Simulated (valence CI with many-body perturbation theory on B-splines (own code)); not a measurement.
**Forbidden lines of Og¹⁰⁴⁺**

Calculated by relativistic CI+MBPT: four valence electrons over a frozen Dirac-Fock core [Ne], radial functions for each j: 11 s, 11 p, 10 d, 8 f, 5 g, 2 h, with the one-electron correlation potential Σ1 (screened to all orders), the two-electron term Σ2, the three-electron term Σ3, Breit, model QED; selected single and double excitations, second order for the rest, scaled by the run's own slope (own B-spline code, finite nucleus).

The last digits are not significant, and no measured levels were compared; by estimate large intervals hold to a few tenths of a per cent, small ones and those within an open d or f shell to about a per cent. Among the levels kept, up to 900 cm⁻¹ of a level comes from second order outside the variational space, and about a tenth of that is noise between levels of different J, which matters for small intervals. The start configuration was taken from a lighter ion of the sequence.

Lines 1 to 50 of 80 in falling wavelength, among levels below 109770 × 10³ cm⁻¹, chosen from the decays that carry over 1 % of a level's rate. Wavelengths and rates use the calculated energies. Electric multipoles are in the length gauge, E1 and E2 with the static RPA response of the core. S is in atomic units (e²a₀⁴ for E2 and M2, e²a₀⁶ for E3), for M1 in squared Bohr magnetons. Weak lines are less certain than strong ones. Lines between different terms over intervals too small for the method are left out, as are lines whose strength nearly cancels.

Levels are named by their leading jj configuration (3d3/2^4 stands for four electrons in 3d with j = 3/2), which in mixed levels can hold well under half, so a name can repeat and another be missing. Letters in brackets count levels of one name in rising energy.

| λ vac (Å) | Upper | Lower | Type | A (s⁻¹) | S (a.u.) |
| --- | --- | --- | --- | --- | --- |
| 18.10 | (3s 3p1/2 3p3/2 3d5/2) J=5 | (3s 3p1/2 3p3/2 3d3/2) J=4 | M1 | 1.85e+09 | 4.47e+00 |
| 3.098 | (3s 3p1/2 3p3/2 3d5/2) J=4 [a] | (3s 3p1/2^2 3d5/2) J=3 | M1 | 2.62e+11 | 2.60e+00 |
| 3.079 | (3s 3p1/2 3p3/2 3d5/2) J=3 [a] | (3s 3p1/2^2 3d5/2) J=2 | M1 | 1.12e+11 | 8.46e-01 |
| 3.078 | (3s 3p1/2 3p3/2 3d3/2) J=3 [a] | (3s 3p1/2^2 3d3/2) J=2 | M1 | 1.35e+11 | 1.02e+00 |
| 3.076 | (3s 3p1/2 3p3/2 3d3/2) J=0 [a] | (3s 3p1/2^2 3d3/2) J=1 | M1 | 2.63e+11 | 2.84e-01 |
| 3.074 | (3s 3p1/2 3p3/2 3d3/2) J=1 [a] | (3s 3p1/2^2 3d3/2) J=1 | M1 | 2.54e+11 | 8.20e-01 |
| 3.068 | (3s 3p1/2 3p3/2 3d5/2) J=5 | (3s 3p1/2^2 3d5/2) J=3 | E2 | 6.31e+10 | 1.69e-04 |
| 3.058 | (3s 3p1/2 3p3/2 3d5/2) J=1 [a] | (3s 3p1/2^2 3d5/2) J=2 | M1 | 2.38e+11 | 7.58e-01 |
| 3.056 | (3s 3p1/2 3p3/2 3d5/2) J=3 [a] | (3s 3p1/2^2 3d5/2) J=3 | M1 | 1.78e+11 | 1.32e+00 |
| 3.054 | (3s 3p1/2 3p3/2 3d3/2) J=4 | (3s 3p1/2^2 3d3/2) J=2 | E2 | 6.95e+10 | 1.48e-04 |
| 3.052 | (3s^2 3p3/2 3d5/2) J=4 | (3s^2 3p1/2 3d5/2) J=3 | M1 | 2.46e+11 | 2.34e+00 |
| 3.052 | (3s^2 3p3/2 3d5/2) J=4 | (3s^2 3p1/2 3d5/2) J=3 | E2 | 2.61e+10 | 5.56e-05 |
| 3.047 | (3s^2 3p3/2 3d5/2) J=4 | (3s^2 3p1/2 3d5/2) J=2 | E2 | 4.93e+10 | 1.04e-04 |
| 3.044 | (3s^2 3p1/2 3p3/2) J=1 | (3s^2 3p1/2^2) J=0 | M1 | 3.25e+11 | 1.02e+00 |
| 3.036 | (3s^2 3p3/2 3d5/2) J=2 | (3s^2 3p1/2 3d5/2) J=3 | E2 | 6.40e+10 | 7.37e-05 |
| 3.036 | (3s^2 3p3/2 3d5/2) J=2 | (3s^2 3p1/2 3d5/2) J=3 | M1 | 5.45e+10 | 2.83e-01 |
| 3.035 | (3s^2 3p1/2 3p3/2) J=2 | (3s^2 3p1/2^2) J=0 | E2 | 6.39e+10 | 7.34e-05 |
| 3.032 | (3s^2 3p3/2 3d5/2) J=2 | (3s^2 3p1/2 3d5/2) J=2 | M1 | 1.91e+11 | 9.89e-01 |
| 3.027 | (3s^2 3p3/2^2) J=2 | (3s^2 3p1/2 3p3/2) J=2 | M1 | 2.46e+11 | 1.27e+00 |
| 3.027 | (3s^2 3p3/2^2) J=2 | (3s^2 3p1/2 3p3/2) J=2 | E2 | 1.12e+11 | 1.27e-04 |
| 3.017 | (3s^2 3p3/2^2) J=2 | (3s^2 3p1/2 3p3/2) J=1 | M1 | 2.46e+11 | 1.25e+00 |
| 3.017 | (3s^2 3p3/2^2) J=2 | (3s^2 3p1/2 3p3/2) J=1 | E2 | 4.81e+10 | 5.37e-05 |
| 3.013 | (3s^2 3p3/2 3d5/2) J=3 | (3s^2 3p1/2 3d5/2) J=3 | M1 | 1.35e+11 | 9.62e-01 |
| 3.009 | (3s^2 3p3/2 3d5/2) J=3 | (3s^2 3p1/2 3d5/2) J=2 | M1 | 1.09e+11 | 7.67e-01 |
| 2.999 | (3s^2 3p3/2^2) J=0 | (3s^2 3p1/2 3p3/2) J=2 | E2 | 1.64e+11 | 3.55e-05 |
| 2.997 | (3s^2 3p3/2 3d5/2) J=1 | (3s^2 3p1/2 3d5/2) J=3 | E2 | 7.86e+10 | 5.09e-05 |
| 2.993 | (3s^2 3p3/2 3d5/2) J=1 | (3s^2 3p1/2 3d5/2) J=2 | M1 | 2.48e+11 | 7.41e-01 |
| 2.990 | (3s^2 3p3/2^2) J=0 | (3s^2 3p1/2 3p3/2) J=1 | M1 | 5.04e+11 | 4.99e-01 |
| 2.841 | (3s 3p1/2 3p3/2 3d5/2) J=5 | (3s^2 3p1/2 3d5/2) J=3 | M2 | 2.94e+09 | 5.36e-06 |
| 2.817 | (3s 3p1/2^2 3p3/2) J=2 | (3s^2 3p1/2^2) J=0 | M2 | 3.07e+09 | 2.43e-06 |
| 2.584 | (3s 3p1/2 3p3/2 3d3/2) J=4 | (3s^2 3p1/2 3p3/2) J=2 | E2 | 1.11e+11 | 1.03e-04 |
| 2.578 | (3s 3p1/2 3d3/2 3d5/2) J=5 | (3s^2 3p1/2 3d5/2) J=3 | E2 | 1.31e+11 | 1.46e-04 |
| 2.576 | (3p1/2^2 3d3/2 3d5/2) J=3 | (3s 3p1/2^2 3d5/2) J=2 | E2 | 6.76e+10 | 4.79e-05 |
| 2.570 | (3s 3p1/2^2 3d3/2) J=2 | (3s^2 3p1/2^2) J=0 | E2 | 1.38e+11 | 6.90e-05 |
| 2.565 | (3p1/2^2 3d3/2^2) J=2 | (3s 3p1/2^2 3d3/2) J=2 | E2 | 2.50e+11 | 1.24e-04 |
| 2.563 | (3p1/2^2 3d3/2 3d5/2) J=4 | (3s 3p1/2^2 3d5/2) J=2 | E2 | 1.26e+11 | 1.12e-04 |
| 2.560 | (3p1/2^2 3d3/2 3d5/2) J=3 | (3s 3p1/2^2 3d5/2) J=3 | E2 | 1.13e+11 | 7.74e-05 |
| 2.557 | (3s 3p1/2 3d3/2 3d5/2) J=0 | (3s^2 3p1/2 3d5/2) J=2 | E2 | 1.34e+11 | 1.31e-05 |
| 2.556 | (3p1/2^2 3d3/2^2) J=2 | (3s 3p1/2^2 3d3/2) J=1 | E2 | 1.16e+11 | 5.67e-05 |
| 2.549 | (3p1/2^2 3d3/2 3d5/2) J=2 | (3s 3p1/2^2 3d5/2) J=3 | E2 | 1.52e+11 | 7.30e-05 |
| 2.547 | (3p1/2^2 3d3/2 3d5/2) J=4 | (3s 3p1/2^2 3d5/2) J=3 | E2 | 6.92e+10 | 5.96e-05 |
| 2.543 | (3p1/2^2 3d3/2 3d5/2) J=1 | (3s 3p1/2^2 3d5/2) J=3 | E2 | 1.81e+11 | 5.15e-05 |
| 2.538 | (3p1/2^2 3d3/2^2) J=0 | (3s 3p1/2^2 3d3/2) J=2 | E2 | 3.93e+11 | 3.70e-05 |
| 2.259 | (3s 3p1/2 3d5/2^2) J=4 [a] | (3s^2 3p1/2 3d5/2) J=2 | E2 | 1.02e+11 | 4.81e-05 |
| 2.249 | (3s 3p1/2 3p3/2 3d5/2) J=3 [a] | (3s^2 3p1/2 3p3/2) J=1 | E2 | 1.63e+11 | 5.87e-05 |
| 2.247 | (3s 3p1/2 3d5/2^2) J=2 [a] | (3s^2 3p1/2 3d5/2) J=2 | E2 | 2.75e+11 | 7.03e-05 |
| 2.243 | (3s 3p1/2 3p3/2 3d5/2) J=1 [a] | (3s^2 3p1/2 3p3/2) J=2 | E2 | 9.95e+10 | 1.52e-05 |
| 2.243 | (3s 3p1/2 3p3/2 3d5/2) J=4 [b] | (3s^2 3p1/2 3p3/2) J=2 | E2 | 3.17e+11 | 1.44e-04 |
| 2.238 | (3s 3p1/2 3p3/2 3d5/2) J=1 [a] | (3s^2 3p1/2 3p3/2) J=1 | E2 | 3.50e+11 | 5.27e-05 |
| 2.238 | (3p1/2^2 3d5/2^2) J=4 | (3s 3p1/2^2 3d5/2) J=2 | E2 | 2.51e+11 | 1.13e-04 |

The run behind this needed 2.1 min on one thread of Arm Neoverse V1. The host was shared with other jobs, which can slow a run.
